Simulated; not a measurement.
Reactions of `[GeH3][GeH2][SiH2][GeH2][GeH3]`.

Gas-phase electronic energies from the program, PBE0-D4/def2-TZVP geometries. CCSD(T)/CBS is the MP2 limit (def2-TZVPP, def2-QZVPP) plus CCSD(T) − MP2 in def2-TZVPP, frozen cores. This one scheme is used for every species. For Ge outer-core shells are correlated without core-valence functions, which leaves a few kJ/mol of doubt a bond. Scalar relativity is left out up to krypton. One conformer a species, not always the lowest.

Order these by ΔE at CCSD(T)/CBS, lowest first. (Estimate.)
A. `[GeH3][GeH2][SiH2][GeH2][GeH3]` + H₂S → `[SH][GeH3]` + `[GeH3][SiH2][GeH2][GeH3]`
B. `[GeH3][GeH2][SiH2][GeH2][GeH3]` + `[SiH3][SiH2][GeH3]` → `[GeH3][SiH2][SiH2][SiH2][GeH2][GeH3]` + digermane
C. `[GeH3][GeH2][SiH2][GeH2][GeH3]` → `[GeH3][SiH2][GeH2][GeH3]` + `[GeH2]`
D. `[GeH3][GeH2][SiH2][GeH2][GeH3]` + `[SiH3]CS` → `S[CH2][GeH3]` + `[SiH3][GeH2][SiH2][GeH2][GeH3]`
E. `[GeH3][GeH2][SiH2][GeH2][GeH3]` + `O[SiH2][SiH2][GeH3]` → `[OH][GeH2][GeH3]` + `[GeH3][SiH2][SiH2][SiH2][GeH2][GeH3]`
F. `[GeH3][GeH2][SiH2][GeH2][GeH3]` + dimethylamine → `C[N](C)[GeH3]` + `[GeH3][SiH2][GeH2][GeH3]`

A (+0.1 kcal/mol), B (+3.1 kcal/mol), D (+6.0 kcal/mol), F (+10.1 kcal/mol), E (+18.3 kcal/mol), C (+50.6 kcal/mol).

Largest T1 diagnostic: 0.013, for `[GeH3][SiH2][SiH2][SiH2][GeH2][GeH3]`.

Wall-clock times of runs on species here: PBE0-D4/def2-TZVP vibrational analysis (11 runs), 2.9 s to 5.2 min each. They ran on 2 to 4 threads of Arm Neoverse V1 or Arm Neoverse V2 (where recorded), plus one NVIDIA H100 GPU for one of the runs. Some shared hosts and GPUs; development build.
